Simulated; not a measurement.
Values are calculated unless marked as measured or tabulated.
All-electron atom: Ti in [Ar] 3d2 4s2 (the NIST ground configuration). Code: a radial shooting solver on a logarithmic mesh with Libxc functionals. Model: Dirac Kohn-Sham, BLYP, spin-unpolarised, spherical densities, finite nucleus; open shells fill j = l - 1/2 first; Fermi nuclear charge, rms radius 3.5921 fm.

Normalised radial functions P(r) = r R(r) (large component), r in bohr:

r          2p1/2   3d3/2
0.007761  0.0211  0.0000
0.01158   0.0433  0.0001
0.01741   0.0893  0.0003
0.02618   0.1797  0.0009
0.03937   0.3477  0.0029
0.05921   0.6314  0.0085
0.08904   1.0441  0.0239
0.1339    1.5077  0.0616
0.1998    1.7937  0.1411
0.3004    1.6385  0.2872
0.4517    1.0262  0.4936
0.6793    0.3787  0.6927
1.022     0.0662  0.7659
1.536     0.0040  0.6593
2.31      0.0001  0.4507
3.446     0.0000  0.2447
5.183     0.0000  0.0938
7.794     0.0000  0.0216
11.72     0.0000  0.0023

2p1/2: eigenvalue -448.09 eV, 0 radial nodes, <r> = 0.288 bohr, 90 % of the charge inside 0.474 bohr. 3d3/2: eigenvalue -4.151 eV, 0 radial nodes, <r> = 1.62 bohr, 90 % of the charge inside 2.89 bohr.

Run time: the run behind this took 0.13 s on one thread (processor not recorded).
